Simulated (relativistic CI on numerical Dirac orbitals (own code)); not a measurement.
What each ingredient does to the levels of Ds II

Base calculation: Dirac-Coulomb-Breit CI, KLI orbitals optimised for each configuration, a model potential for QED, valence Slater integrals scaled by 0.85, P86 correlation energy added to each configuration.

CI space (outside the closed core [Rn] 5f14): 6d7 7s2, 6d8 7s, 6d9, 6d7 7s 7p, 6d8 7p, 6d6 7s2 7p, 6d7 7s 7d, 6d6 7s2 6f, 6d8 7d, 6d8 6f, 6d7 7s 8s, 6d8 8s, 6d6 7s2 8s, 6d6 7s2 8p. Double excitations out of closed p, d and f shells are left out; levels of such configurations are missing from the list, as are those of other unlisted configurations, and high levels can miss mixing partners.

Variants: (1) self-excluded LDA correlation estimate; (2) Slater integrals left unscaled; (3) configuration mixing switched off; (4) only the first 3 configurations. Shifts of the energy above 6d7 7s2 4F_9/2, in cm⁻¹, for the lowest level and the first level of each name with at least 55 % of one term (blank where a level changes its place among those of its configuration and J or its character, or is not in the variant):

```
          Level     Base    Δ(1)     Δ(2)     Δ(3)    Δ(4)
 6d7 7s2 4F_9/2      0.0     0.0      0.0      0.0     0.0
  6d8 7s 4F_9/2  10087.5  -230.9    -78.3   -384.7  -127.3
 6d7 7s2 4F_7/2  14793.6   -26.8   -125.7   +115.1   -22.4
  6d8 7s 4F_7/2  17499.3  -196.5   +533.4    +58.3   +18.5
 6d7 7s2 4P_5/2  22537.6    -5.7   +842.1   -279.6   +29.2
6d7 7s2 2H_11/2  27351.3    -0.8  +2050.2   -494.1  -174.2
  6d8 7s 4F_5/2  27752.9  -202.1   +515.7   +374.6   +38.3
  6d8 7s 4P_1/2  29707.1  -218.6  +2325.3   -227.5   +78.9
  6d8 7s 4P_3/2  33375.7  -217.1  +1180.6           +111.6
 6d7 7s2 4P_1/2  36708.4   -50.5  +1187.8            +89.0
 6d7 7s2 2D_3/2  40468.6   -77.5  +3004.3            -42.7
  6d8 7s 2G_7/2  46125.0  -186.1  +3620.8  -3242.0  +100.5
 6d7 7s2 2F_7/2  50410.0   -31.6  +4192.4  -3583.2    +8.9
```

For a near-neutral ion this model can misplace configurations by up to about 10,000 cm⁻¹ (more where the count of f electrons changes) and terms by 10 to 25 % of their spread. Rates follow the energies as ν³ (E1, M1) or ν⁵ (E2), so they and the lifetimes can be off by large factors. The fine structure of a lone outer electron comes out too small, for d and f at times inverted, and misplaced configurations move strength between like terms.

Ionisation energy from the two ground configurations alone: base 20.26 eV; self-excluded LDA correlation estimate 20.43 eV; Slater integrals left unscaled 20.19 eV.

LS names give the leading component of a level, which can be under half, so a name can repeat, a term be missing and a line seem to break the LS rules.

Timing: 5 timed runs behind this needed 0.4 to 2.4 s of wall time each (median 2.4 s), on one thread of Arm Neoverse V2. The hosts were shared, so the times are rough.
